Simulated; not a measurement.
Rn XL, configuration [Kr] 4d10 4f1.

Calculated with a radial shooting solver on a logarithmic mesh with Libxc functionals: scalar-relativistic Kohn-Sham, LDA (Slater exchange, VWN5 correlation), spin-polarised, spherical densities, finite nucleus; open shells are filled with parallel spins first (spin-orbit coupling, left out, can overturn this in heavy ions); Fermi nuclear charge, rms radius 5.6915 fm.

Energy parts (eV):
part                       energy
total                  -616181.76
kinetic                 709331.68
electron-nucleus      -1466777.12
Hartree                 150517.57
exchange-correlation     -9253.89

Orbitals (lengths in bohr, moments of r in powers of bohr; <r^-3> diverges for s and p1/2; r(90%) holds 90 % of the orbital's charge):
| orbital | occ. | eigenvalue (eV) | <1/r> | r(90%) | <r^-3> |
|---|---|---|---|---|---|
| 1s up | 1 | -100100.6 | 109.1 | 0.0277 | - |
| 1s down | 1 | -100100.6 | 109.1 | 0.0277 | - |
| 2s up | 1 | -19563.71 | 25.68 | 0.0986 | - |
| 2s down | 1 | -19563.61 | 25.68 | 0.0986 | - |
| 2p up | 3 | -16849.52 | 22.17 | 0.0948 | 35800 |
| 2p down | 3 | -16849.44 | 22.17 | 0.0948 | 35800 |
| 3s up | 1 | -6015.493 | 9.558 | 0.238 | - |
| 3s down | 1 | -6013.830 | 9.560 | 0.238 | - |
| 3p up | 3 | -5245.512 | 8.557 | 0.246 | 8570 |
| 3p down | 3 | -5243.806 | 8.559 | 0.246 | 8575 |
| 3d up | 5 | -4512.207 | 7.991 | 0.231 | 1006 |
| 3d down | 5 | -4510.869 | 7.993 | 0.231 | 1007 |
| 4s up | 1 | -2513.269 | 4.428 | 0.478 | - |
| 4s down | 1 | -2511.056 | 4.426 | 0.478 | - |
| 4p up | 3 | -2240.476 | 4.026 | 0.505 | 2594 |
| 4p down | 3 | -2238.401 | 4.024 | 0.506 | 2591 |
| 4d up | 5 | -1954.686 | 3.734 | 0.519 | 293.1 |
| 4d down | 5 | -1952.619 | 3.732 | 0.519 | 292.7 |
| 4f up | 1 | -1672.539 | 3.481 | 0.496 | 70.88 |
| 4f down | 0 | -1670.111 | 3.480 | 0.496 | 70.83 |

The highest occupied level is 4f up at -1672.5 eV. Summed over all electrons, <r^2> = 3.216 bohr^2, which gives a Langevin (diamagnetic) susceptibility term of -2.55 x 10^-6 cm^3/mol. The density falls to 0.001 e/bohr^3 at r = 1.01 bohr. The spin density at the nucleus is -13.31 e/bohr^3 (1s 0.01, 2s -4.06, 3s -26.04, 4s 16.79). For comparison, the ionisation energy in NIST's Atomic Spectra Database is 1720 eV (theoretical). In exact Kohn-Sham theory the highest level is minus the ionisation energy, but local and semilocal functionals leave it too shallow, through self-interaction and a potential that decays too fast; potentials with the right tail come closer.

Time and hardware: the run behind this took 0.2 s of wall time on one thread (processor not recorded).
